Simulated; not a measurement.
`F[SiH2]B1CO[SiH2]1` + H–F → `F[SiH2]F` + `B1CO[SiH2]1`  (cleavage of the Si–B bond)

Gas-phase electronic energies from the program, PBE0-D4/def2-TZVP geometries. CCSD(T)/CBS is the MP2 limit (def2-TZVPP, def2-QZVPP) plus CCSD(T) − MP2 in def2-TZVPP, frozen cores. This one scheme is used for every species. One conformer a species, not always the lowest.

| species | CCSD/CBS(def2) energy (Eh) |
| --- | --- |
| `F[SiH2]B1CO[SiH2]1` | -819.56864 |
| H–F | -100.38944 |
| `F[SiH2]F` | -489.97684 |
| `B1CO[SiH2]1` | -430.04404 |

Question: Work out ΔE.

Answer: ΔE = (-489.97684) + (-430.04404) − (-819.56864) − (-100.38944) = -0.06280 Eh = -39.4 kcal/mol. CCSD(T)/CBS gives -38.4 kcal/mol.

Question: What do rigid-rotor, harmonic-oscillator terms from PBE0-D4/def2-TZVP frequencies (298.15 K, 1 bar) make of the CCSD(T)/CBS value? (An estimate is asked.)

Answer: The calculation gave: ΔZPE = +1.0 kcal/mol, ΔH = -38.8 kcal/mol, ΔS = 2 J/(mol·K), ΔG = -38.9 kcal/mol. Modes under 50 cm⁻¹ make the entropy rough.

Largest T1 diagnostic among the species: 0.013.

From PBE to PBE0 (25 % exact exchange), in def2-TZVPP and without D4, ΔE moves by −1.5 kcal/mol. At CCSD(T), def2-SVP lies +2.3 kcal/mol from the extrapolated value and def2-TZVPP −0.2 kcal/mol.

Wall times of runs on species here (2 to 12 atoms): CCSD(T)/def2-SVP single point (4 runs), 0.15 to 8.5 s each; PBE0-D4/def2-TZVP vibrational analysis (4 runs), 1.2 s to 3.5 min each. They ran on 2 to 4 threads of Arm Neoverse V1 or Arm Neoverse V2 (where recorded). Some hosts were shared with other jobs. The program was a development build.
